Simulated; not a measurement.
```xyz
13

C     0.227    1.600   -1.090
O    -0.735    1.030   -0.232
Si   -0.970   -0.600   -0.116
C     0.462   -1.326    0.867
O     0.655   -0.625    2.090
H     0.122    2.685   -1.049
H     0.082    1.275   -2.127
H     1.249    1.340   -0.786
H    -1.032   -1.218   -1.473
H    -2.252   -0.765    0.607
H     0.252   -2.370    1.124
H     1.385   -1.340    0.267
H     0.554    0.316    1.919
```

Charge 0, multiplicity 1.

Q: List the CAM-B3LYP/def2-TZVPP orbital energies in eV. (Estimate.)

A: The calculation gave: Occupied: -1801.26, -522.62, -522.49, -280.37, -279.73, -145.78, -101.15, -101.10, -101.08, -30.19, -29.95, -21.23, -20.67, -16.99, -15.48, -14.67, -14.62, -14.15, -13.56, -13.04, -11.37, -10.71, -10.42, -10.00, -8.92. Lowest empty: 1.21, 1.83, 2.46, 2.50, 3.21, 3.37, 3.59, 4.08.
